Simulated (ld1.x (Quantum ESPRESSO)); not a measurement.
# Building the TM potential for Kr (Z = 36) (PBE, scalar-relativistic).

- Element: krypton
- Generator: ld1.x (Quantum ESPRESSO) 7.5
- Type: norm-conserving Troullier–Martins (Kleinman–Bylander form)
- Functional: PBE
- Relativity: scalar-relativistic
- Frozen core: [Ne] 3s2
- Valence charge: 24
- Reference configuration: 3p6 3d10 4s2 4p5.75 (charge +0.25)
- Partial waves: 4s (bound): rc 1.15 bohr; 3p (bound): rc 0.75 bohr; 3d (bound): rc 0.75 bohr
- Local potential: the d channel
- Core correction: Bessel-smoothed model core inside 0.40 bohr

Occupied shells without a wave of their own: 4p. They enter only through the test configuration that unscreens the potential, and ld1.x also counts them in the model core charge.

Calculated quality:

```
Cutoffs needed      : over 300 Ry and over 300 Ry (the cutoffs (Ry, on a coarse ladder) from which the occupation-weighted sum of valence levels, in a spherical-Bessel basis at the reference potential, stays within 10 and 1 mRy of its value at 400 Ry)
Ghost test          : ghost state, extra bound levels that the all-electron valence spectrum of the same l lacks: s at -837.6 eV; a true bound ghost makes a file unfit for plane-wave use (spherical-Bessel basis up to 400 Ry, 20 bohr box)
Configuration tests : 1 of 7 tests not solved or not reliable; not counted: 3p5 3d10 4s2 4p6 (solver errors, printed error -8822 eV)
```

Note: ghost state, extra bound levels that the all-electron valence spectrum of the same l lacks: s at -837.6 eV. A true bound ghost makes a file unfit for plane-wave use. ld1.x takes every shell without a wave as core, so the model core holds the 4p electrons as well and exchange and correlation see them twice. This cancels in the reference configuration, but the file is broken for other ones, and its errors say nothing about a proper core correction.

Generation and tests took about 2.9 s on one core of a shared server CPU.
